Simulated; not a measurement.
Pu1.5+, configuration [Hg] 5f(up 3, down 3) 7s2 6p(up 2.25, down 2.25) (fractional occupations, a model configuration).

All-electron calculation, scalar-relativistic Kohn-Sham, PBE, spin-polarised, spherical densities, point nucleus. Program: a radial shooting solver on a logarithmic mesh with Libxc functionals.

Energy parts (hartree):
| part | energy |
|---|---|
| total | -29569.4334 |
| kinetic | 35162.5917 |
| electron-nucleus | -75163.2667 |
| Hartree | 10921.5588 |
| exchange-correlation | -490.3173 |

Orbitals (lengths in bohr, moments of r in powers of bohr):
| orbital | occ. | eigenvalue (hartree) | <r^4> |
|---|---|---|---|
| 1s | 2 | -4499.093 | 1.737e-07 |
| 2s | 2 | -848.5787 | 0.00002355 |
| 2p | 6 | -698.9704 | 0.00002199 |
| 3s | 2 | -216.1132 | 0.0008300 |
| 3p | 6 | -174.8323 | 0.001009 |
| 3d | 10 | -140.3770 | 0.0007813 |
| 4s | 2 | -56.14257 | 0.01659 |
| 4p | 6 | -42.68049 | 0.02334 |
| 4d | 10 | -29.59559 | 0.02913 |
| 4f | 14 | -15.87426 | 0.03241 |
| 5s | 2 | -12.96625 | 0.2915 |
| 5p | 6 | -8.76539 | 0.4856 |
| 5d | 10 | -4.46712 | 0.9854 |
| 6s | 2 | -2.36335 | 6.908 |
| 6p | 4.5 | -1.35687 | 16.68 |
| 5f | 6 | -0.62669 | 9.865 |
| 7s | 2 | -0.50834 | 239.0 |

The highest occupied level is 7s at -13.833 eV. Summed over all electrons, <r^2> = 75.41 bohr^2, which gives a Langevin (diamagnetic) susceptibility term of -59.7 x 10^-6 cm^3/mol. The density falls to 0.001 e/bohr^3 at r = 4.76 bohr.

Time and hardware: the run behind this needed 0.4 s (wall time) on one thread (processor not recorded).
